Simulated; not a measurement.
```yaml
crystal:
  periodic: [false, false, false]
  atoms:
    - {symbol: C, position_ang: [-2.059458, -1.437225, 1.767276]}
    - {symbol: C, position_ang: [-1.098218, -0.717493, 0.882139]}
    - {symbol: C, position_ang: [-1.560932, 0.114154, -0.156069]}
    - {symbol: C, position_ang: [-0.656003, 0.767664, -0.957417]}
    - {symbol: C, position_ang: [-1.158859, 1.673367, -2.086406]}
    - {symbol: F, position_ang: [-0.719774, 2.919251, -1.906331]}
    - {symbol: F, position_ang: [-0.700476, 1.241231, -2.961309]}
    - {symbol: F, position_ang: [-0.700476, 1.241231, -3.261309]}
    - {symbol: O, position_ang: [0.605895, 0.724198, -0.888897]}
    - {symbol: Ti, position_ang: [1.900520, -0.268318, 0.355279]}
    - {symbol: O, position_ang: [2.382216, -1.988404, 0.080035]}
    - {symbol: O, position_ang: [3.136588, 0.568661, -0.661773]}
    - {symbol: O, position_ang: [2.367173, 0.358109, 1.985354]}
    - {symbol: O, position_ang: [0.123029, -0.889986, 1.109874]}
    - {symbol: H, position_ang: [-3.096340, -1.241456, 1.500823]}
    - {symbol: H, position_ang: [-1.857944, -2.509360, 1.709144]}
    - {symbol: H, position_ang: [-1.880135, -1.134681, 2.801707]}
    - {symbol: H, position_ang: [-2.618977, 0.238210, -0.322044]}
    - {symbol: H, position_ang: [3.160706, -2.200581, -0.440234]}
    - {symbol: H, position_ang: [2.957812, 1.158580, -1.396280]}
    - {symbol: H, position_ang: [3.138502, 0.920460, 2.088406]}
basis:
  gaussian: {orbitals: x2c-TZVPPall}
hamiltonian: {xc: {name: revPBE0}, dispersion: d3bjatm, pseudopotentials: {relativity: scalar}}
accuracy: high
```

```sh
$ dft run in.yaml --threads 11 --pin off --events-out ev --progress --plain --max-ram 110592MiB --backend cuda --devices 0, --max-vram 75GiB
```

Shortened log:

```
Functional definition: revPBE0
10131 factors; integrals over basis functions are off by at most 2.0e-7 eV
mean field evaluation 1: about -45907.6035 eV, gradient 1.9e2 eV
mean field evaluation 2: about -40835.4409 eV, gradient 1.2e3 eV
mean field evaluation 4: about -45726.2724 eV, gradient 3.1e2 eV
mean field evaluation 8: about -46022.2510 eV, gradient 5.0e0 eV
mean field evaluation 16: about -46025.2620 eV, gradient 2.2e-6 eV
mean field -46025.26195183 eV, -1691.3971796869 hartree, gradient 3.0e-8 eV, S^2 0.000000; 0 other end points of the search recorded, 0 dependent functions left out
reference -46025.26195881 eV, -1691.3971799431 hartree; 63, 63 occupied and 502, 502 virtual orbitals, 10131 factors
Total energy: -46026.47302183 eV, -1691.4416856883 hartree
Relativity: scalar
```

What is wrong with this run?

One atom was put on top of another. Self-consistency was reached. The result belongs to that input, not to the molecule as meant.
